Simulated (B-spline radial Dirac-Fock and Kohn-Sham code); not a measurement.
# Relativistic shifts of the levels of Ra⁷⁺

System: Ra⁷⁺, [Xe] 4f14 5d10 6s2 6p1.

Both columns are ΔSCF binding energies of the configuration average from a radial atomic solver: non-relativistic Hartree-Fock with a point nucleus, and Dirac-Fock with a finite nucleus and the Coulomb interaction alone, averaged over the two j levels with weights 2j+1.

```tsv
shell	Hartree-Fock (eV)	Dirac-Fock (eV)	shift (eV)	shift (%)
1s	92214.9	104633.0	+12418.05	+13.47
2s	16021.5	19416.7	+3395.15	+21.19
2p	15451.6	16612.1	+1160.54	+7.51
3s	4075.0	4939.8	+864.80	+21.22
3p	3799.7	4128.9	+329.18	+8.66
3d	3291.2	3262.6	-28.56	-0.87
4s	1083.4	1311.5	+228.19	+21.06
4p	957.5	1039.0	+81.48	+8.51
4d	725.6	713.9	-11.63	-1.60
4f	404.8	374.0	-30.77	-7.60
5s	298.1	348.5	+50.35	+16.89
5p	248.9	263.3	+14.31	+5.75
5d	163.3	157.9	-5.35	-3.28
6s	100.7	112.0	+11.35	+11.28
6p	88.15	91.00	+2.85	+3.23
```

Relativity binds 1s, 2s, 2p, 3s, 3p, 4s, 4p, 5s, 5p, 6s, 6p more strongly, among those listed most of all 3s in relative terms, and 3d, 4d, 4f, 5d more weakly, because the contracted s and p shells screen the nucleus better.

Values without a named source are computed, but for edge energies of neutral atoms, which are taken from tables.
